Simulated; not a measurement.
Reactions of BGeH6N (`N[BH][GeH3]`).

Program: an electronic-structure code. Geometries: PBE0-D4/def2-TZVP. ΔE: electronic, gas phase. CCSD(T)/CBS adds triple-zeta CCSD(T) − MP2 to the extrapolated MP2 energy (def2 sets, frozen cores). This one scheme is used for every species, atoms too. Functionals use def2-TZVPP. B3LYP here is the variant with VWN-RPA as its local correlation; programs differ in this. No spin–orbit coupling; open shells (•) take unrestricted orbitals. Spin–orbit coupling would lower the free atoms: a little for B; clearly for Ge. Bonds to Ge are less sure, by a few kJ/mol each and by 10 to 20 or more in all where they break to atoms, as the def2 sets lack core-valence functions. Scalar relativity is left out up to krypton. One conformer a species, not always the lowest.

| reaction | B2PLYP (kJ/mol) | HF/CBS(def2) (kJ/mol) | B3LYP-D4 (kJ/mol) |
| --- | --- | --- | --- |
| `N[BH][GeH3]` + `NC=O` → `NBNC=O` + GeH₄ | -86 | -102 | -85 |
| `N[BH][GeH3]` + `CBN` → `CBNBN` + GeH₄ | -82 | -99 | -82 |
| `N[BH][GeH3]` + H₂S → `[SH][GeH3]` + `BN` | -51 | -64 | -49 |
| `N[BH][GeH3]` + `NC[SiH3]` → `N[CH]([SiH3])[GeH3]` + `BN` | 12 | 13 | 11 |
| `N[BH][GeH3]` → `BN` + `[GeH2]` | 154 | 126 | 147 |
| `N[BH][GeH3]` + `C=O` → `O=C[BH][GeH3]` + NH₃ | 149 | 164 | 148 |
| `N[BH][GeH3]` → B• + Ge• + 6 H• + N• | 2839 | 2101 | 2876 |
| `N[BH][GeH3]` + CH₃NH₂ → `CN[BH][GeH3]` + NH₃ | -9 | -1 | -11 |
| `N[BH][GeH3]` + `F[SiH](F)S` → `F[SiH](F)[S][GeH3]` + `BN` | -59 | -69 | -61 |
| `N[BH][GeH3]` + BH₃ → `B[BH][GeH3]` + NH₃ | 135 | 142 | 129 |

Task: Give the CCSD(T)/CBS values in the same order. (Estimate.)

Result: Computed: -82, -78, -45, 8, 167, 146, 2864, -14, -57, 132 kJ/mol.

Largest T1 diagnostic: 0.018, for `O=C[BH][GeH3]`.

Wall times of runs on species here (3 to 13 atoms): PBE0-D4/def2-TZVPP single point (21 runs), 0.25 to 5.5 s each; B3LYP-D4/def2-TZVPP single point (21 runs), 0.25 to 9 s each; PBE0-D4/def2-TZVP relaxation (21 runs), 0.6 s to 2.6 min each; CCSD(T)/def2-TZVPP single point (21 runs), 0.3 s to 4.7 min each; PBE0-D4/def2-TZVP vibrational analysis (18 runs), 2.9 s to 4.6 min each. They ran on 2 to 4 threads of various AMD EPYC, Arm Neoverse and Intel Xeon processors (where recorded). Some hosts were shared with other jobs. The program was a development build.
